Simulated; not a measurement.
A nudged elastic band was laid between two geometries of C$_{2}$H$_{7}$AlOS (12 atoms, charge 0, multiplicity 1).

All numbers below come from RKS PBE0-D4/def2-SVP.

```
movable images  : 5
climbing image  : yes
spring          : 5.0 eV/Å²
optimiser       : quadratic models (default)
start path      : IDPP
force threshold : 0.05 eV/Å
iteration limit : 60
end points      : relaxed
```

Image 0:

```xyz
12
Properties=species:S:1:pos:R:3
Al -0.387 1.173 2.146
C -0.374 -0.166 0.697
O 0.738 0.032 -0.154
C 0.793 -0.806 -1.249
S -0.515 -0.540 -2.507
H 0.623 2.400 2.153
H -1.468 0.995 3.303
H -1.321 -0.088 0.118
H -0.379 -1.201 1.105
H 1.776 -0.668 -1.721
H 0.677 -1.871 -0.969
H -0.087 0.684 -2.889
```

Image 6:

```xyz
12
Properties=species:S:1:pos:R:3
Al -0.226 1.307 2.108
C -0.303 0.034 0.601
O 0.845 0.161 -0.209
C 0.888 -0.677 -1.306
S -0.340 -0.331 -2.623
H 0.990 2.311 2.293
H -1.442 1.290 3.136
H -1.223 0.235 0.008
H -0.422 -1.012 0.966
H 1.866 -0.535 -1.786
H 0.783 -1.740 -1.018
H -1.338 -1.099 -2.137
```

**Question.** Which bonds break or form, and what moves?

**Answer.** No bond is made or broken. The dihedral O3–C4–S5–H12 goes from 67 to -89°.

**Question.** Give the energies along the band, and the barrier.

**Answer.** The run converged. The highest image is number 3 of 0 to 6, 5.6 kcal/mol above the first end and 4.4 kcal/mol above the last; the last end lies 1.2 kcal/mol above the first. A vibrational analysis at the climbing image gives one clearly imaginary mode, 327i cm⁻¹: a first-order saddle point.

| image | path coordinate (Å) | energy (kcal/mol) | dihedral O3–C4–S5–H12 (°) |
| --- | --- | --- | --- |
| 0 | 0.00 | 0.0 | 67 |
| 1 | 0.54 | 0.5 | 54 |
| 2 | 1.08 | 3.2 | 23 |
| 3 | 1.62 | 5.6 | -14 |
| 4 | 2.20 | 3.5 | -50 |
| 5 | 2.78 | 1.5 | -79 |
| 6 | 3.35 | 1.2 | -89 |

**Question.** What is the geometry of the highest image?

**Answer.** 
```xyz
12
Properties=species:S:1:pos:R:3
Al -0.213 1.330 2.020
C -0.337 -0.029 0.590
O 0.764 0.056 -0.290
C 0.828 -0.928 -1.254
S -0.293 -0.659 -2.713
H 1.013 2.332 2.120
H -1.403 1.361 3.076
H -1.302 0.083 0.046
H -0.400 -1.044 1.043
H 1.852 -0.943 -1.654
H 0.590 -1.922 -0.829
H -1.021 0.309 -2.122
```

**Question.** What are the harmonic wavenumbers there?

**Answer.** 327i, 53, 95, 134, 165, 301, 423, 469, 490, 668, 676, 706, 786, 867, 977, 1021, 1207, 1229, 1238, 1296, 1342, 1450, 1478, 1930, 1952, 2737, 2953, 2991, 3028, 3145 cm⁻¹.

The run took 100 s on 2 threads of Arm Neoverse V1 (shared host), peak memory 0.26 GiB.
